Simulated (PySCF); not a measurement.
C$_{2}$H$_{8}$S$_{2}$Si (SMILES C[Si](C)(S)S), singlet, at a GFN2-xTB geometry.

Input for PySCF:
```python
from pyscf import gto, scf, dft
from pyscf.prop import polarizability

mol = gto.M(
    atom='''
C    -1.35146882   -1.16209131   -1.16716395
Si    0.05567012   -0.27547083   -0.24775450
C     1.76061901   -1.02520021   -0.62455401
S    -0.31720582   -0.33135737    1.89576304
S     0.05641551    1.82589495   -0.77203489
H    -2.32392566   -0.77522206   -0.87334459
H    -1.34427330   -2.23011564   -0.96894568
H    -1.25140257   -1.02203429   -2.23911366
H     1.78095891   -2.09102553   -0.41578077
H     2.54115729   -0.55467056   -0.03208941
H     2.01281672   -0.88631800   -1.67134172
H    -0.28449079   -1.64916086    1.99368970
H    -0.19247855    2.27628649    0.44614664
''',
    basis='6-31g',
    verbose=4,
)

mf = dft.RKS(mol)
mf.xc = 'b3lyp'
mf.kernel()
alpha = mf.Polarizability().polarizability()[2, 2]
print('alpha_zz =', alpha)
```

### Question
What is the computed number of basis functions (B3LYP/6-31G, polarisability run with PySCF)?

### Answer
73

### Question
What is the computed HOMO energy (B3LYP/6-31G, polarisability)?

### Answer
-7.03 eV

### Question
Predict the polarisability along z from B3LYP/6-31G, polarisability.

### Answer
79.5 bohr³

### Question
Predict the HOMO-LUMO gap from B3LYP/6-31G, polarisability.

### Answer
7.22 eV

### Question
What Mulliken (on the basis functions themselves) charges in atom order does B3LYP/6-31G, polarisability give?

### Answer
C1 -0.69, Si2 0.63, C3 -0.69, S4 -0.23, S5 -0.24, H6 0.19, H7 0.17, H8 0.18, H9 0.17, H10 0.19, H11 0.18, H12 0.06, H13 0.08
